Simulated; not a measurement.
Results at the PBE0-D4/def2-TZVP geometry: HOMO–LUMO gap (PBE/def2-TZVPP) 6.69 eV; LUMO energy (PBE0/def2-TZVPP) 0.46 eV; size of the dipole moment (PBE/def2-TZVPP) 1.84 D.

Each molecule was computed in one conformer, which needn't be the lowest.

Q: Which molecule gave them?
A. `CCC[SiH2]Cl`
B. `N=C1C(F)[SiH]1F`
C. `F/C=[CH]/[GeH3]`
D. `CC([SiH3])CCl`

A: A. The others give `CC([SiH3])CCl`: 6.25, 0.31, 1.35; `F/C=[CH]/[GeH3]`: 5.43, -0.11, 0.74; `N=C1C(F)[SiH]1F`: 3.15, -1.83, 1.03.

Wall time of a run on species here: PBE0-D4/def2-TZVP vibrational analysis, 72 s. It ran on 4 threads of Intel Xeon 6975P-C. Shared host; development build.
